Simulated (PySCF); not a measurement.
**Electronic absorption of PdCp(CN)(PH3)**

Species: PdCp(CN)(PH3), C6H8NPPd (singlet state).
Structure used (PBE0-D3(BJ)/def2-SVP), in Å, numbered top down from 1:
```xyz
17
C6H8NPPd angstrom
Pd     0.1514    0.0485   -0.4770
C      1.4441    0.2788    1.3208
C      0.9218   -1.0703    1.4578
C     -0.4576   -0.9697    1.6033
C     -0.8078    0.4394    1.5790
C      0.3813    1.2021    1.5282
H      2.4971    0.5336    1.2044
H      1.5076   -1.9859    1.3992
H     -1.1612   -1.7963    1.6926
H     -1.8145    0.8363    1.7102
H      0.4618    2.2871    1.5414
C      1.5022    0.0220   -1.8766
N      2.2922    0.0055   -2.7326
P     -1.3921    0.0401   -2.1012
H     -2.4646   -0.8887   -2.0441
H     -0.9377   -0.2000   -3.4178
H     -2.1525    1.2170   -2.3276
```

Computed, not measured: TDDFT CAM-B3LYP/def2-SVPD, vertical, gas phase, core orbitals frozen in the response, def2 core potentials past Kr (PySCF 2.14.0, density-fitted response routines). Spin–orbit coupling is left out.

**Question.** What does the calculation give for the low-lying excited states?

**Answer.** 

| state | E (eV) | E (hartree) | f | \|μ\| (D) | main configurations (H = HOMO, L = LUMO) |
| --- | --- | --- | --- | --- | --- |
| S1 | 2.48 | 0.0911 | 0.0003 | 0.17 | H→L (95%) |
| S2 | 3.92 | 0.1439 | 0.016 | 1.04 | H-2→L (58%), H-4→L (28%) |
| S3 | 4.30 | 0.1580 | 0.0011 | 0.26 | H-3→L (65%), H-5→L (24%) |
| S4 | 4.37 | 0.1608 | 0.0024 | 0.38 | H-4→L (46%), H-2→L (25%), H-8→L (16%) |
| S5 | 4.98 | 0.1829 | 0.148 | 2.80 | H-1→L (59%), H→L+2 (26%) |
| S6 | 5.43 | 0.1997 | 0.0049 | 0.49 | H→L+1 (65%), H-5→L (15%) |
| S7 | 5.50 | 0.2020 | 0.0075 | 0.60 | H-5→L (48%), H→L+1 (19%), H-3→L (13%) |
| S8 | 5.72 | 0.2103 | 0.547 | 5.02 | H→L+2 (66%), H-1→L (23%) |
| S9 | 5.91 | 0.2174 | 0.028 | 1.11 | H→L+3 (75%) |
| S10 | 6.26 | 0.2302 | 0.029 | 1.11 | H→L+7 (39%), H→L+8 (16%), H→L+5 (14%) |

Triplets, Tamm–Dancoff:

```csv
state,E (eV),λ (nm),"main configurations (H = HOMO, L = LUMO)"
T1,2.06,602.9,H→L (92%)
T2,3.24,383.2,"H-2→L (51%), H-4→L (24%), H-1→L (16%)"
T3,3.74,331.7,"H-3→L (46%), H-5→L (27%), H-1→L (10%)"
T4,3.82,324.9,"H-1→L (65%), H-3→L (11%)"
```

The lowest singlet comes at 500 nm (239 kJ/mol) in the visible; it is dark (f under 0.0005); its leading configuration is HOMO→LUMO (95%). The most intense listed level is S8 at 5.72 eV (217 nm, f = 0.547), 3.24 eV above S1. For S1 the Löwdin share of palladium is 27% in HOMO and 41% in LUMO; for S8 the Löwdin share of palladium is 27% in HOMO and 30% in LUMO+2. Of the 10 states listed, 5 reach f = 0.01 and 1 stays under 0.0005. Orbital energies (eV): HOMO-3 -9.49, HOMO-2 -9.27, HOMO-1 -8.87, HOMO -7.39, LUMO -1.10, LUMO+1 0.60, LUMO+2 0.81. Weighted by f, the mean energy of these states is 5.56 eV. S1 lies in the visible range (380 to 750 nm), at 500 nm, dark in the vertical dipole picture (f under 0.0005); light of that wavelength is blue-green to green, and its complementary colour is red to purple; a Tamm–Dancoff triplet lies at 603 nm, without intensity as long as spin–orbit coupling is left out. The window holds the lowest 10 singlets.

The TDDFT CAM-B3LYP/def2-SVPD run behind this (17 atoms in its input) took 2.4 min of wall time on one thread of Arm Neoverse V1, with a peak memory of 1.7 GiB. The host was shared, so the time is rough.
